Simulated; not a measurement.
Ionisation ladder of hafnium, from Hf to Hf8+. Each ion is in the ground configuration listed by NIST, and IE = E(next ion) - E(this ion). Method: non-relativistic Kohn-Sham, BLYP, spin-polarised, spherical densities, point nucleus; open shells are filled with parallel spins first (spin-orbit coupling, left out, can overturn this in heavy ions); relativity is left out, which matters for an element this heavy; computed with a radial shooting solver on a logarithmic mesh with Libxc functionals.

| species | configuration | E (hartree) | IE, Delta-SCF (eV) | -e(HOMO) (eV) | HOMO | <r> HOMO (bohr) | IE, NIST (eV) | kind | error (eV) |
|---|---|---|---|---|---|---|---|---|---|
| Hf | [Xe] 4f14 5d2 6s2 | -14325.7820 | 7.925 | 3.939 | 5d up | 2.31 | 6.825 | exp. | +1.100 |
| Hf+ | [Xe] 4f14 5d1 6s2 | -14325.4907 | 11.840 | 10.663 | 6s down | 3.37 | 14.61 | theory | -2.770 |
| Hf2+ | [Xe] 4f14 5d2 | -14325.0556 | 22.888 | 17.744 | 5d up | 2.07 | 22.55 | theory | +0.338 |
| Hf3+ | [Xe] 4f14 5d1 | -14324.2145 | 33.926 | 28.234 | 5d up | 1.91 | 33.37 | semi-emp. | +0.556 |
| Hf4+ | [Xe] 4f14 | -14322.9678 | 76.077 | 64.119 | 4f | 0.647 | 68.37 | semi-emp. | +7.707 |
| Hf5+ | [Xe] 4f13 | -14320.1720 | 98.966 | 88.373 | 4f down | 0.625 | 98 | theory | +0.966 |
| Hf6+ | [Kr] 4d10 4f13 5s2 5p5 | -14316.5350 | 115.30 | 107.07 | 5p down | 1.28 | 118 | theory | -2.7 |
| Hf7+ | [Kr] 4d10 4f13 5s2 5p4 | -14312.2980 | 131.97 | 123.58 | 5p down | 1.25 | 137 | theory | -5.0 |
| Hf8+ | [Kr] 4d10 4f13 5s2 5p3 | -14307.4481 | 153.27 | 144.39 | 5p up | 1.23 | 157 | theory | -3.7 |

Reference values: NIST Atomic Spectra Database (exp. = measured, semi-emp. = semi-empirical, theory = theoretical value adopted there). The ionisation energy per charge of the ion left behind rises most, in proportion, at Hf4+ ([Xe] 4f14), from 8.482 to 15.215 eV. Against the entries that are not theoretical the mean signed error is +9.7 % and the largest +16.1 %. Relativity is left out here, which matters for elements this heavy. Open shells are spherical and high-spin; term and fine-structure splittings are not resolved.

Run times: 10 timed runs behind this took 0.15 to 2.5 s of wall time each (median 0.17 s), on one thread (processor not recorded).
